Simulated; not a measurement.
Values are calculated unless marked as measured or tabulated.
Coulomb parameter of the 3d shell of the cobalt ion Co3+ in the model configuration [Ar] 3d5 4p1, as a second difference U = [E(n + 0.25) + E(n - 0.25) - 2 E(n)] / (0.25)^2 with all orbitals relaxed. "Bare": the charge of the atom changes with n. "Screened": the 4p shell takes up the change at fixed total charge, which measures U(3d,3d) + U(4p,4p) - 2 U(3d,4p). Level of theory: Dirac Kohn-Sham, PBE, spin-unpolarised, spherical densities, finite nucleus; open shells are shared between the two j in proportion to 2j + 1; Fermi nuclear charge, rms radius 3.7875 fm (a radial shooting solver on a logarithmic mesh with Libxc functionals). Estimate both.

Answer. U(bare) = 20.574 eV, U(screened by 4p) = 6.401 eV.

Time and hardware: 5 timed runs behind this needed 0.12 to 0.13 s of wall time each (median 0.13 s), on one thread (processor not recorded).
